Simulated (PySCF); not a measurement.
Simulated absorption spectrum

Compound: Cu(CNMe)(CN), C3H3CuN2 (singlet state).
SMILES: `C[N+]#[C-]->[Cu][C]#N`

Computed with TDDFT wB97X-D/def2-SVPD, vertical, gas phase, core orbitals frozen in the response (PySCF 2.14.0, density-fitted response routines). Geometry: PBE0-D3(BJ)/def2-SVP; no solvent, vibrations or thermal averaging.

Computed states:

```csv
state,E (eV),f
S1,4.77,0.041
S2,4.77,0.041
S3,5.17,0.0000
S4,5.23,0.0001
S5,5.23,0.0001
S6,5.34,0.0000
S7,5.34,0.0000
S8,5.51,0.010
S9,5.51,0.010
S10,6.05,0.468
S11,6.37,0.0000
S12,6.51,0.0000
S13,6.51,0.0000
S14,6.79,0.0014
S15,6.79,0.0014
```

Broadening: Gaussians 0.5 eV wide at half height, area fixed by f = 4.319×10⁻⁹ ∫ε dν̃. The cross-section is σ = 3.8235×10⁻²¹ ε cm², given in Mb (10⁻¹⁸ cm²). The width is an assumption, not a result. The curve ends short of the highest state used, and states not computed would add to its high-energy end.

(1) What does the envelope look like, and where are its maxima?

(2) Coming from long wavelengths, where does ε first pass 100 L mol⁻¹ cm⁻¹?

(3) On this curve, what absorbance would a 10⁻³ mol/L sample give at 248 nm over a 1 cm path?

## Answers

(1) 
```
λ (nm)  σ (Mb)
 200.3   78.05
 204.0   95.90
 207.7   90.00
 211.4   66.70
 215.2   40.11
 218.9   21.55
 222.6   11.45
 226.3    6.76
 230.1    4.52
 233.8    3.51
 237.5    3.50
 241.2    4.68
 244.9    7.09
 248.7   10.42
 252.4   13.68
 256.1   16.04
 259.8   16.88
 263.6   16.00
 267.3   13.81
 271.0   10.93
 274.7    8.00
 278.4    5.44
 282.2    3.42
 285.9    2.05
 289.6    1.16
 293.3    0.62
 297.0    0.32
 300.8    0.15
 304.5    0.07
 308.2    0.03
```

Maxima: 260 nm (4.77 eV), ε about 4400, made up of S1 (50%) and S2 (50%); 205 nm (6.05 eV), ε about 25000, made up of S10 (100%) (ε in L mol⁻¹ cm⁻¹; maxima over ε = 5, shares over 10%).

(2) At about 296 nm (4.19 eV), 0.58 eV below S1.

(3) 248 nm is 4.999 eV, where ε is about 2600 L mol⁻¹ cm⁻¹, so A = ε c l ≈ 2.6 (Beer–Lambert, with the gas-phase spectrum and the assumed width).

The TDDFT wB97X-D/def2-SVPD run behind this (9 atoms in its input) took 57 s (wall time) on one thread of Arm Neoverse N1, with a peak memory of 0.8 GiB. The host was shared, so the time is rough.
